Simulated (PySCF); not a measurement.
Two species compared at the same levels of theory.

First species: C4H3ClN2O.
Bonds: C1–C2 (double), C2–C3, C3–N4 (aromatic), N4–N5 (aromatic), N5–C6 (aromatic), C6–Cl7, C6–O8 (aromatic), C3–O8 (aromatic). Hydrogens: H9, H10 on C1; H11 on C2.

Second species: benzofuran, C8H6O.
Bonds: C1–C2 (aromatic), C2–C3 (aromatic), C3–C4 (aromatic), C4–O5 (aromatic), O5–C6 (aromatic), C6–C7 (aromatic), C7–C8 (aromatic), C8–C9 (aromatic), C1–C9 (aromatic), C4–C8 (aromatic). Hydrogens: H10 on C1; H11 on C2; H12 on C3; H13 on C6; H14 on C7; H15 on C9.

Levels: CAM-B3LYP/def2-SVPD for dipole moment, HOMO energy, LUMO energy, HOMO–LUMO gap, static isotropic polarisability and electronic spatial extent ⟨r²⟩ about the centre of nuclear charge; TDDFT CAM-B3LYP/def2-SVPD for lowest singlet excitation; TDA CAM-B3LYP/def2-SVPD for lowest triplet excitation (Tamm–Dancoff); GFN2-xTB for rotational constant A and rotational constant C. Geometries: GFN2-xTB. Each structure is a single optimised conformer of the isolated species, non-relativistic unless stated. Electronic properties by PySCF.

The conformers computed, where there is a choice (atom-mapped SMILES and torsion angles):
- `[CH2:1]=[CH:2][c:3]1[n:4][n:5][c:6]([Cl:7])[o:8]1`: C1–C2–C3–N4 180°

Problem. Which has the higher dipole moment?

Solution. The first: 3.52 D against 0.76 D, a difference of 2.76 D.

Problem. Which of the two has the higher ⟨r²⟩, and by how much?

Solution. The first: 1198 bohr² against 975 bohr², a difference of 223 bohr².

Problem. Which of the two has the higher LUMO energy, and by how much?

Solution. The second: 0.33 eV against -0.82 eV, a difference of 1.15 eV.

Problem. Which has the higher rotational constant C?

Solution. The second: 1.180 GHz against 0.881 GHz, a difference of 0.299 GHz.

Problem. Which has the higher T1 energy?

Solution. The second: 3.63 eV against 3.28 eV, a difference of 0.35 eV.

Problem. Which has the higher HOMO energy?

Solution. The second: -7.70 eV against -8.74 eV, a difference of 1.04 eV.

Problem. Which has the higher static isotropic polarisability?

Solution. The second: 90.9 au against 79.6 au, a difference of 11.3 au.

Problem. Which has the higher HOMO–LUMO gap?

Solution. The second: 8.03 eV against 7.92 eV, a difference of 0.11 eV.

On the first: A dipole of 3.52 D is allowed in Cs, and pure rotational transitions are dipole-allowed. The principal polarisabilities are 47.2, 77.3 and 114.3 au; their mean is the isotropic value.

On the second: The polarisability is 13.47 Å³ as a volume (1 au = 0.148185 Å³), or 1.47 au for each of the 62 electrons. The principal polarisabilities are 52.6, 95.4 and 124.8 au; their mean is the isotropic value.

Of two timed runs behind this (TDDFT CAM-B3LYP/def2-SVPD; inputs of 11 to 15 atoms), the shorter took 35 s of wall time and the longer 63 s, on one thread of Arm Neoverse V1 (where recorded). Some hosts were shared, so the times are rough.
